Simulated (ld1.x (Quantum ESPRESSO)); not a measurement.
## Hf: excitation energies, all-electron against PAW

- Element: hafnium (Hf)
- Generator: ld1.x (Quantum ESPRESSO) 7.5
- Type: PAW
- Functional: PBE
- Relativity: fully relativistic
- Frozen core: [Xe] 4f14
- Valence charge: 4
- Reference configuration: 5d3 6s1 6p0
- Partial waves: 6s (bound): rcut 2.40, rcutus 3.00 bohr; 6s channel at 1.6 Ry: rcut 2.40, rcutus 3.00 bohr; 6p (bound, empty): rcut 3.15, rcutus 4.05 bohr; 6p channel at 0.55 Ry: rcut 3.15, rcutus 4.05 bohr; 5d (bound): rcut 1.60, rcutus 2.00 bohr; 5d channel at 3.65 Ry: rcut 1.60, rcutus 2.00 bohr
- Local potential: all-electron potential smoothed inside 2.30 bohr (lloc = -1)
- Core correction: Bessel-smoothed model core inside 1.90 bohr
- Augmentation charge: PSQ, inside the norm-conserving radii

Open shells are filled in proportion to 2j + 1 (rel_dist='average').

Energies are relative to the spin-unpolarised reference configuration 5d3 6s1 6p0; without spin polarisation the order of configurations can differ from experiment.

```csv
valence configuration,charge,ΔE all-electron (eV),error AE − PS (meV)
5d2 6s2 6p0,0,-2.589,-17
5d2 6s1 6p0,+1,5.391,-25
5d2 6s0 6p0,+2,19.571,-74
5d2.5 6s1.5 6p0,0,-1.335,-3.8
5d2 6s0 6p2,0,5.213,-39
5d1 6s0 6p0,+3,41.354,-511
5d2 6s0 6p1,+1,10.030,-43
```

Levels in the configuration 5d1 6s0 6p0:

```tsv
level	all-electron (eV)	pseudo (eV)
5d j=3/2	-27.521	-28.283
5d j=5/2	-26.825	-27.553
```

These tests converged, but a pseudo level misses the all-electron one widely, so the file describes the atom poorly there or has found another state: 5d1 6s0 6p0: empty 6s by 5.4 eV (a node warning on the way).

The ghost test of this file was not conclusive.

Time and hardware: the run behind this took 3.9 s of wall time on one thread (processor not recorded).
